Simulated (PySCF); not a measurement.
## A single-point calculation

[Ra(NH3)]3+ (doublet). PySCF 2.14.0, UKS B3LYP, Ra CRENBL with ECP78, N def2-SVP, H def2-SVP; non-relativistic Hamiltonian with scalar-relativistic core potentials where named; density fitting; no spin-orbit coupling. Purpose: one electron removed, vertical, doublet.

```python
mol = gto.M(atom='''
Ra     0.00000     0.00000    -0.21279
N     -0.00000    -0.00000     2.65183
H      0.93138     0.00004     3.09265
H     -0.46572     0.80658     3.09265
H     -0.46566    -0.80661     3.09265''',
    basis={'Ra': 'CRENBL', 'N': 'def2-SVP', 'H': 'def2-SVP'},
    ecp={'Ra': 'CRENBL'},
    charge=3, spin=1)
mf = dft.UKS(mol, xc='B3LYP')
mf.grids.atom_grid = (50, 194)
mf = mf.density_fit()  # fitting sets: Ra AutoAux, N def2-universal-JKFIT, H def2-universal-JKFIT
mf.conv_tol = 1e-08; mf.max_cycle = 55
mf.kernel(dm0)  # dm0: converged density of the relaxed state
```

Run from Python with OMP_NUM_THREADS=2; the lines above give its settings. Where DIIS fails, smearing, a level shift and second-order steps follow.
It took 0.7 s on 2 threads of Arm Neoverse V2 (shared host), from an already converged density.

Question: Where do the frontier levels lie, over both spins?

Answer: HOMO -30.36 eV, LUMO -24.68 eV. 

Question: What are the Mulliken charges and spins?

Answer: 
```
atom  charge (e)  spin (e)
 Ra1       1.985     0.035
  N2       0.069     0.969
  H3       0.315    -0.001
  H4       0.315    -0.001
  H5       0.315    -0.001
```

Question: How does its energy compare with the relaxed singlet of charge +2 in vacuum?

Answer: It lies 21.399 eV higher.

Open shells may have lower solutions than the one found.
